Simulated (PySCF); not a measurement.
Geometry (Å), X unknown:
```
atom      x      y      z
  X1   0.00   0.00   0.00
  C2  -0.01   0.00   2.01
  O3  -0.02   0.00   3.15
  C4   0.01   0.00  -2.01
  O5   0.02   0.01  -3.15
  C6   2.01   0.01   0.01
  O7   3.15   0.01   0.01
  C8  -2.01  -0.01  -0.01
  O9  -3.15  -0.01  -0.01
 C10  -0.01   2.01   0.00
 O11  -0.02   3.15   0.01
 C12   0.01  -2.01   0.00
 O13   0.02  -3.15   0.00
```

Total charge 0, multiplicity 1, GFN2-xTB geometry.

GIAO shieldings of the other atoms, PBE0, x2c-TZVPall-2c with free s on X and pcSseg-1 elsewhere, two-component X2C with screened spin–orbit coupling, IEF-PCM dichloromethane (PySCF).

```
              atoms  spin-free (ppm)  with spin–orbit (ppm)
O3/O5/O7/O9/O11/O13            -62.9                  -64.3
C2/C4/C6/C8/C10/C12            -24.3                  -15.2
```

The difference holds spin–orbit coupling.

Problem. What is X, and roughly what is its own shielding with spin–orbit coupling?

Solution. X is tungsten (W); σ = 8761 ppm at X1. The compound is SMILES [O+]#[C-]->[W](<-[C-]#[O+])(<-[C-]#[O+])(<-[C-]#[O+])(<-[C-]#[O+])<-[C-]#[O+], C6O6W.

Timing: of two timed runs behind this (inputs of 13 atoms), the shorter took 2.7 min of wall time and the longer 8.4 min, on one thread of Intel Xeon 6975P-C. The hosts were shared with other jobs.
